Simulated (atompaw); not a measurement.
## Pseudopotential generation for technetium: PAW (atompaw), PBEsol, scalar-relativistic.

technetium (Tc), PAW, made with atompaw 4.2.0.5 (PBEsol, scalar-relativistic). Core [Kr], reference 4d5 5s2 5p0. Waves: 5s (bound): rc 2.55 bohr; 5s channel at 0.3 Ry: rc 2.20 bohr; 5p (bound, empty): rc 2.55 bohr; 5p channel at 0.6 Ry: rc 2.55 bohr; 4d (bound): rc 2.10 bohr; 4d channel at 2.65 Ry: rc 2.10 bohr. Local part: bessel scheme, radius 1.85 bohr. Core correction: smooth core density matched at 2.45 bohr. Augmentation charge: sinc compensation charge, radius 2.15 bohr; PAW radius 2.55 bohr; waves and projectors: custom polynom vanderbiltortho.

All-electron outer shells of the reference configuration (PBEsol, scalar-relativistic, ld1.x):

```csv
shell,level (eV),outermost node (bohr),outermost maximum (bohr)
4s,-73.32,0.50,0.95
4p,-45.30,0.51,1.03
4d,-6.67,0.50,1.27
5s,-5.08,1.28,2.72
5p,-1.38,1.45,3.63
```

Q: Does this generation succeed?

A: No. atompaw 4.2.0.5 stopped with "atompaw: The overlap operator has at least one negative eigenvalue!": the overlap operator built from these waves and projectors is not positive definite.

Cost: the atompaw run behind this lasted 2.9 s of wall time on one thread (processor not recorded).
